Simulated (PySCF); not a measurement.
# Computed structure and properties of [Dy(MeCN)]2+

System: [Dy(MeCN)]2+ (singlet in the valence; each metal's 4f electrons, 10 of them, lie in its core potential, out of spins and levels); start: template (C3v). Method: PySCF 2.14.0, RKS PBE0, Dy lcecp-0-SVP with ECP56, N def2-SVP, C def2-SVP, H def2-SVP; non-relativistic Hamiltonian with scalar-relativistic core potentials where named; density fitting; no spin-orbit coupling.

Input of the relaxation:

```python
mol = gto.M(atom='''
Dy     0.00001     0.00000    -0.79929
N     -0.00003    -0.00000     1.86821
C     -0.00005    -0.00000     3.02821
C     -0.00007    -0.00000     4.48821
H     -1.02775     0.00001     4.85150
H      0.51376    -0.89000     4.85152
H      0.51377     0.88999     4.85152''',
    basis={'Dy': 'lcecp-0-SVP', 'N': 'def2-SVP', 'C': 'def2-SVP', 'H': 'def2-SVP'},
    ecp={'Dy': 'lcecp-0-SVP'},
    charge=2, spin=0)
mf = dft.RKS(mol, xc='PBE0')
mf.grids.atom_grid = (50, 194)  # f atoms: unpruned, at least (60, 302)
mf = mf.density_fit()  # fitting sets: Dy AutoAux, N def2-universal-JKFIT, C def2-universal-JKFIT, H def2-universal-JKFIT
mf.conv_tol = 1e-08; mf.max_cycle = 55
mf.kernel(dm0)  # dm0: converged density of the start geometry
# quasi-Newton relaxation in Cartesian coordinates to a largest gradient under 0.00045 Eh/bohr, steps kept in the point group
```

Run from Python with OMP_NUM_THREADS=2; the lines above give its settings. Where DIIS fails, smearing, a level shift and second-order steps follow.
It took 14 s on 2 threads of AMD EPYC 9R14 (Zen 4), with other jobs on the host, from the converged density of the start.

Course of the relaxation:

| step | energy above end (eV) | largest force component within the symmetry (eV/Å) |
| --- | --- | --- |
| 0 | 0.1973 | 1.187 |
| 1 | 0.1069 | 0.980 |
| 2 | 0.0117 | 0.901 |
| 3 | 0.0017 | 0.553 |
| 4 | 0.0001 | 0.109 |
| 5 | 0.0000 | 0.035 |
| 6 | 0.0000 | 0.001 |

Relaxed geometry (C3v):

```xyz
7

Dy    0.0000    0.0000   -0.5661
N     0.0000    0.0000    1.8404
C    -0.0001    0.0000    3.0037
C    -0.0001    0.0000    4.4381
H    -1.0392    0.0000    4.8079
H     0.5195   -0.8999    4.8079
H     0.5195    0.8999    4.8079
```

| contact | Å |
| --- | --- |
| Dy1–N2 (MeCN) | 2.407 |

On the finer grid (75, 302):

| Item | Value |
| --- | --- |
| HOMO | not given (4f levels lie in the core) |
| LUMO | not given (4f levels lie in the core) |
| Dipole about the centre of mass | 2.53 D |
| Set of Mulliken populations of Dy1 outside the core potential | s 2.07, p 6.04, d 0.17, f 0.01 |
| D3(BJ) dispersion energy (not in the energies) | -0.136 eV |

| atom | Mulliken (e) | Löwdin (e) | spin (e) |
| --- | --- | --- | --- |
| Dy1 | 1.71 | 1.61 | 0.00 |
| N2 | -0.27 | -0.16 | 0.00 |
| C3 | 0.05 | 0.24 | 0.00 |
| C4 | -0.02 | -0.05 | 0.00 |
| H5 | 0.17 | 0.12 | 0.00 |
| H6 | 0.17 | 0.12 | 0.00 |
| H7 | 0.17 | 0.12 | 0.00 |

The 4f levels lie in the core potential and are missing. Their spin isn't counted.

A rough frequency check found all modes real, so this is a minimum.

Taking off one MeCN (charge 0, singlet; the rest: singlet) in vacuum, both parts rigid, costs 3.23 eV; the small basis without counterpoise inflates it. Parting with an electron moved from the ligand to the metal can be far cheaper, even downhill.

Rigid scan of MeCN along the line from its metal:

| distance to N2 (Å) | energy (eV) |
| --- | --- |
| 2.11 | 0.524 |
| 2.21 | 0.201 |
| 2.31 | 0.044 |
| 2.41 | 0.000 |
| 2.51 | 0.033 |
| 2.61 | 0.116 |
| 2.81 | 0.363 |

One start shape was tried, so this needn't be the lowest isomer.

An lcecp potential fixes the number of 4f electrons, so in runs with it no electron can move into or out of that shell; real Dy(II) is rare or takes another configuration.
